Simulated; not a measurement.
Species: C$_{5}$H$_{5}$, SMILES `C1=C[CH+]C=C1` with one electron removed (charge 2, multiplicity 2).

**Question.** Give a relaxed geometry from the program with PBE0-D3(BJ)/def2-SVP.

**Answer.** One answer among several that fit: the end point of this relaxation (other conformers can exist; outside a Z-matrix the atoms follow the SMILES, hydrogens last).
Cartesian coordinates (Å) in one orientation:
```xyz
10

C     -1.170     0.267     0.021
C     -0.663    -1.058    -0.088
C      0.748    -0.937     0.056
C      1.135     0.496    -0.047
C     -0.045     1.237    -0.068
H     -2.225     0.541     0.201
H     -1.246    -1.988    -0.145
H      1.448    -1.765     0.268
H      2.168     0.876    -0.078
H     -0.151     2.331    -0.121
```
